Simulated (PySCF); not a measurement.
An unknown shows these calculated signals:

¹H NMR (400 MHz, computed): δ 6.01 (m, 1H), 5.37 (m, 1H), 4.38 (m, 2H), 4.24 (m, 2H), 2.24 (m, 3H), 1.64 (m, 2H), 1.51 (m, 2H).

¹³C{¹H} NMR (computed): δ 158.1 (C), 127.0 (CH2), 68.2 (CH2), 36.4 (CH2), 23.7 (CH3).

- NMR shieldings at PBE0/pcSseg-1/GIAO
- geometry from GFN2-xTB
- run in PySCF 2.14
- single conformer, fast rotation and ring inversion assumed for equivalent nuclei, non-relativistic Hamiltonian, no solvent model

References, each an isolated molecule treated in the same way: ¹H (σref 31.72), ¹³C (σref 186.93) vs TMS.

Question: Which of these does the molecule contain: a Si–CH3 group, an N-methyl group, a non-aromatic C=C double bond, a three-membered ring?

Answer: 
- A Si–CH3 group: no.
- An N-methyl group: no.
- A non-aromatic C=C double bond: yes.
- A three-membered ring: no.

The data belong to `C=C(C)P1(=O)CCOCC1`, C₇H₁₃O₂P; they needn't prove each group on their own.

Carbon signals by region: 2 in the sp2 and nitrile region (100–160 ppm), 1 at 50–100 ppm, 2 below 50 ppm.

Splittings by ³¹P in the carbon and heteronuclear signals aren't shown, as no couplings were computed. Shifts are as computed. Against solution values, carbons near 30 ppm lie about +3 ppm off and those near 130 ppm about +5 ppm. Of 1211 compounds with measured shifts, 218 miss one by over three times the rms of a fit or turn the order of signals round; such compounds aren't used in these exercises. Multiplicities follow the n + 1 count of equivalent neighbours, as no J values were calculated; m marks all less simple cases, F and P coupling included.

Timing: the PBE0/pcSseg-1 NMR shielding run behind this (23 atoms in its input) took 2.6 min of wall time on one thread (processor not recorded).
